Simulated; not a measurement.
Relaxation of Ga(Me)3 (intended: SMILES [CH3][Ga]([CH3])[CH3]; torsions set: C2-Ga1-C6-H7 = 120 deg, C2-Ga1-C10-H11 = 90 deg). Method: PBE/def2-TZVP, restricted.

Input:
```yaml
crystal:
  periodic: [false, false, false]
  atoms:
    - { symbol: Ga, position_ang: [-0.0095, 0.0044, 0.0074] }
    - { symbol: C, position_ang: [-1.4307, -1.4573, -0.1791] }
    - { symbol: H, position_ang: [-1.1406, -2.1893, -0.9385] }
    - { symbol: H, position_ang: [-2.3957, -1.0388, -0.4801] }
    - { symbol: H, position_ang: [-1.5718, -2.0004, 0.7596] }
    - { symbol: C, position_ang: [-0.1571, 1.7346, -1.0766] }
    - { symbol: H, position_ang: [-0.2195, 2.6059, -0.4183] }
    - { symbol: H, position_ang: [-1.0589, 1.7348, -1.696] }
    - { symbol: H, position_ang: [0.7058, 1.8742, -1.7339] }
    - { symbol: C, position_ang: [1.5891, -0.2745, 1.2547] }
    - { symbol: H, position_ang: [2.4274, -0.7427, 0.7312] }
    - { symbol: H, position_ang: [1.3244, -0.9244, 2.094] }
    - { symbol: H, position_ang: [1.9373, 0.6734, 1.6758] }
basis:
  gaussian: { orbitals: def2-TZVP }
hamiltonian:
  xc: pbe
magnetization:
  spin_polarized: false
relax:
  f_tol: 0.004
  max_steps: 150
  escape_saddle: false
```

Output:

```
[...]
reference -55624.60124611 eV, -2044.1663920858 hartree; 29, 29 occupied and 166, 166 virtual orbitals, 1304 factors
relax step  25: F+E_penalty+E_count = -55624.60119839 eV  Δ(F+E_penalty+E_count) = -3.659e-5 eV  max|allowed force component| = 2.128e-2 eV/Å  Δτ_max = 0.0492 Å  (30 SCF iters, accepted)
these checks for a lower state are left out or cut short: starts, cluster_reference, orbital_swaps, neighbouring_geometries, increment
integrals: 0.12 GiB planned
1304 factors; their error is unknown
mean field: 0.82 GiB planned
mean field evaluation 192: about -55624.6012 eV, gradient 2.5e-5 eV
mean field -55624.60123490 eV, -2044.1663916737 hartree, gradient 2.5e-5 eV, S^2 0.000000; 0 other end points of the search recorded, 0 dependent functions left out
the calculation of the forces begins
reference -55624.60128261 eV, -2044.1663934271 hartree; 29, 29 occupied and 166, 166 virtual orbitals, 1304 factors
relax step  26: F+E_penalty+E_count = -55624.60123490 eV  Δ(F+E_penalty+E_count) = -3.651e-5 eV  max|allowed force component| = 1.261e-2 eV/Å  Δτ_max = 0.0055 Å  (30 SCF iters, accepted)
these checks for a lower state are left out or cut short: starts, cluster_reference, orbital_swaps, neighbouring_geometries, increment
integrals: 0.12 GiB planned
1304 factors; their error is unknown
mean field: 0.82 GiB planned
mean field -55624.60127706 eV, -2044.1663932229 hartree, gradient 2.5e-5 eV, S^2 0.000000; 0 other end points of the search recorded, 0 dependent functions left out
the calculation of the forces begins
reference -55624.60132476 eV, -2044.1663949758 hartree; 29, 29 occupied and 166, 166 virtual orbitals, 1304 factors
relax step  27: F+E_penalty+E_count = -55624.60127706 eV  Δ(F+E_penalty+E_count) = -4.216e-5 eV  max|allowed force component| = 4.966e-4 eV/Å  Δτ_max = 0.0041 Å  (31 SCF iters, accepted)
these checks for a lower state are left out or cut short: starts, cluster_reference, orbital_swaps, neighbouring_geometries, increment
integrals: 0.12 GiB planned
1304 factors; their error is unknown
mean field: 0.82 GiB planned
mean field -55624.60132019 eV, -2044.1663948080 hartree, gradient 3.9e-6 eV, S^2 0.000000; 0 other end points of the search recorded, 0 dependent functions left out
the calculation of the forces begins
reference -55624.60136786 eV, -2044.1663965597 hartree; 29, 29 occupied and 166, 166 virtual orbitals, 1304 factors
relax step  28: F+E_penalty+E_count = -55624.60132019 eV  Δ(F+E_penalty+E_count) = -4.313e-5 eV  max|allowed force component| = 9.994e-3 eV/Å  Δτ_max = 0.0273 Å  (30 SCF iters, accepted)
these checks for a lower state are left out or cut short: starts, cluster_reference, orbital_swaps, neighbouring_geometries, increment
integrals: 0.12 GiB planned
1304 factors; their error is unknown
mean field: 0.82 GiB planned
mean field -55624.60134189 eV, -2044.1663956053 hartree, gradient 4.0e-6 eV, S^2 0.000000; 0 other end points of the search recorded, 0 dependent functions left out
the calculation of the forces begins
reference -55624.60138949 eV, -2044.1663973547 hartree; 29, 29 occupied and 166, 166 virtual orbitals, 1304 factors
relax step  29: F+E_penalty+E_count = -55624.60134189 eV  Δ(F+E_penalty+E_count) = -2.170e-5 eV  max|allowed force component| = 2.356e-2 eV/Å  Δτ_max = 0.0347 Å  (30 SCF iters, accepted)
these checks for a lower state are left out or cut short: starts, cluster_reference, orbital_swaps, neighbouring_geometries, increment
integrals: 0.12 GiB planned
1304 factors; their error is unknown
mean field: 0.82 GiB planned
mean field -55624.60138847 eV, -2044.1663973174 hartree, gradient 2.6e-5 eV, S^2 0.000000; 0 other end points of the search recorded, 0 dependent functions left out
the calculation of the forces begins
reference -55624.60143606 eV, -2044.1663990662 hartree; 29, 29 occupied and 166, 166 virtual orbitals, 1304 factors
relax step  30: F+E_penalty+E_count = -55624.60138847 eV  Δ(F+E_penalty+E_count) = -4.659e-5 eV  max|allowed force component| = 1.256e-2 eV/Å  Δτ_max = 0.0034 Å  (31 SCF iters, accepted)
these checks for a lower state are left out or cut short: starts, cluster_reference, orbital_swaps, neighbouring_geometries, increment
integrals: 0.12 GiB planned
1304 factors; their error is unknown
mean field: 0.82 GiB planned
mean field evaluation 224: about -55624.6012 eV, gradient 4.0e-1 eV
mean field -55624.60145152 eV, -2044.1663996342 hartree, gradient 2.6e-5 eV, S^2 0.000000; 0 other end points of the search recorded, 0 dependent functions left out
the calculation of the forces begins
reference -55624.60149904 eV, -2044.1664013808 hartree; 29, 29 occupied and 166, 166 virtual orbitals, 1304 factors
relax step  31: F+E_penalty+E_count = -55624.60145152 eV  Δ(F+E_penalty+E_count) = -6.304e-5 eV  max|allowed force component| = 6.831e-3 eV/Å  Δτ_max = 0.0233 Å  (29 SCF iters, accepted)
these checks for a lower state are left out or cut short: starts, cluster_reference, orbital_swaps, neighbouring_geometries, increment
integrals: 0.12 GiB planned
1304 factors; their error is unknown
mean field: 0.82 GiB planned
mean field -55624.60146862 eV, -2044.1664002627 hartree, gradient 3.9e-6 eV, S^2 0.000000; 0 other end points of the search recorded, 0 dependent functions left out
the calculation of the forces begins
reference -55624.60151601 eV, -2044.1664020044 hartree; 29, 29 occupied and 166, 166 virtual orbitals, 1304 factors
relax step  32: F+E_penalty+E_count = -55624.60146862 eV  Δ(F+E_penalty+E_count) = -1.710e-5 eV  max|allowed force component| = 2.863e-2 eV/Å  Δτ_max = 0.0561 Å  (29 SCF iters, accepted)
these checks for a lower state are left out or cut short: starts, cluster_reference, orbital_swaps, neighbouring_geometries, increment
integrals: 0.12 GiB planned
1304 factors; their error is unknown
mean field: 0.82 GiB planned
mean field -55624.60154209 eV, -2044.1664029627 hartree, gradient 2.6e-5 eV, S^2 0.000000; 0 other end points of the search recorded, 0 dependent functions left out
the calculation of the forces begins
reference -55624.60158948 eV, -2044.1664047042 hartree; 29, 29 occupied and 166, 166 virtual orbitals, 1304 factors
relax step  33: F+E_penalty+E_count = -55624.60154209 eV  Δ(F+E_penalty+E_count) = -7.347e-5 eV  max|allowed force component| = 1.523e-2 eV/Å  Δτ_max = 0.0028 Å  (31 SCF iters, accepted)
these checks for a lower state are left out or cut short: starts, cluster_reference, orbital_swaps, neighbouring_geometries, increment
integrals: 0.12 GiB planned
1304 factors; their error is unknown
mean field: 0.82 GiB planned
mean field -55624.60156630 eV, -2044.1664038525 hartree, gradient 2.6e-5 eV, S^2 0.000000; 0 other end points of the search recorded, 0 dependent functions left out
the calculation of the forces begins
reference -55624.60161368 eV, -2044.1664055935 hartree; 29, 29 occupied and 166, 166 virtual orbitals, 1304 factors
relax step  34: F+E_penalty+E_count = -55624.60156630 eV  Δ(F+E_penalty+E_count) = -2.421e-5 eV  max|allowed force component| = 4.740e-4 eV/Å  Δτ_max = 0.0037 Å  (31 SCF iters, accepted)
integrals: 0.12 GiB planned
1304 factors; their error is unknown
mean field: 0.82 GiB planned
mean field evaluation 256: about -55624.6016 eV, gradient 2.6e-5 eV
mean field -55624.60156630 eV, -2044.1664038525 hartree, gradient 2.6e-5 eV, S^2 0.000000; 1 other end points of the search recorded, 0 dependent functions left out
the calculation of the forces begins
reference -55624.60161368 eV, -2044.1664055935 hartree; 29, 29 occupied and 166, 166 virtual orbitals, 1304 factors
Total energy: -55624.60161368 eV, -2044.1664055935 hartree
Atom 0 at     0.001499     0.000765     0.002594 Å, force    -0.000033    -0.000029     0.000065 eV/Å
Atom 1 at    -1.371472    -1.428971    -0.182065 Å, force    -0.000037    -0.000420     0.000236 eV/Å
Atom 2 at    -1.335189    -1.850195    -1.199276 Å, force    -0.000046     0.000034    -0.000172 eV/Å
Atom 3 at    -2.381494    -1.012175    -0.049390 Å, force     0.000016     0.000022    -0.000006 eV/Å
Atom 4 at    -1.232355    -2.248795     0.534884 Å, force     0.000225    -0.000075    -0.000303 eV/Å
Atom 5 at    -0.159580     1.672538    -1.066155 Å, force     0.000198     0.000474    -0.000234 eV/Å
Atom 6 at    -0.466286     2.499478    -0.405298 Å, force     0.000270     0.000037    -0.000045 eV/Å
Atom 7 at    -0.901340     1.590937    -1.871747 Å, force    -0.000321     0.000048     0.000421 eV/Å
Atom 8 at     0.809619     1.957328    -1.501538 Å, force     0.000005    -0.000276    -0.000121 eV/Å
Atom 9 at     1.532772    -0.242621     1.251059 Å, force    -0.000181    -0.000072    -0.000047 eV/Å
Atom 10 at     2.185548    -1.049478     0.881137 Å, force    -0.000109     0.000016     0.000131 eV/Å
Atom 11 at     1.178029    -0.554156     2.245026 Å, force    -0.000049     0.000319     0.000152 eV/Å
Atom 12 at     2.140449     0.665245     1.360968 Å, force     0.000062    -0.000077    -0.000077 eV/Å
Dipole moment:    -0.000044    -0.000226    -0.000378 e Å
```

Vibrations at the relaxed geometry, end of the output:

```
Atom 5 at    -0.159580     1.672538    -1.066155 Å, force     0.000206     0.000478    -0.000233 eV/Å
Atom 6 at    -0.466286     2.499478    -0.405298 Å, force     0.000268     0.000037    -0.000045 eV/Å
Atom 7 at    -0.901340     1.590937    -1.871747 Å, force    -0.000324     0.000051     0.000424 eV/Å
Atom 8 at     0.809619     1.957328    -1.501538 Å, force     0.000004    -0.000275    -0.000126 eV/Å
Atom 9 at     1.532771    -0.242621     1.251059 Å, force    -0.000166    -0.000064    -0.000028 eV/Å
Atom 10 at     2.185548    -1.049478     0.881137 Å, force    -0.000116     0.000017     0.000126 eV/Å
Atom 11 at     1.178029    -0.554157     2.245026 Å, force    -0.000050     0.000320     0.000150 eV/Å
Atom 12 at     2.140449     0.665245     1.360968 Å, force     0.000058    -0.000078    -0.000077 eV/Å
Dipole moment:    -0.000044    -0.000226    -0.000378 e Å
Vibrations: 16.55 19.49 37.39 144.76 145.00 149.41 499.97 553.02 553.51 591.92 594.44 637.07 716.80 744.58 745.51 1173.87 1173.93 1178.92 1401.38 1402.06 1402.93 1405.41 1407.18 1408.78 2964.44 2964.80 2966.33 3035.85 3036.03 3036.29 3063.52 3063.55 3063.68 cm⁻¹, zero-point energy 2.808140 eV
```

Outcome: the intended bonds are there; very flat minimum (lowest mode 17 cm⁻¹; its symmetry is not resolved). Bonds are judged by distance (1.2 times the sum of covalent radii, 1.32 for bridging hydrogen, 1.5 where pieces are held stiffly; atoms across a flat four-ring of two O, N, S or halogen bridges, and doubly bridged s-block atoms, are not joined).
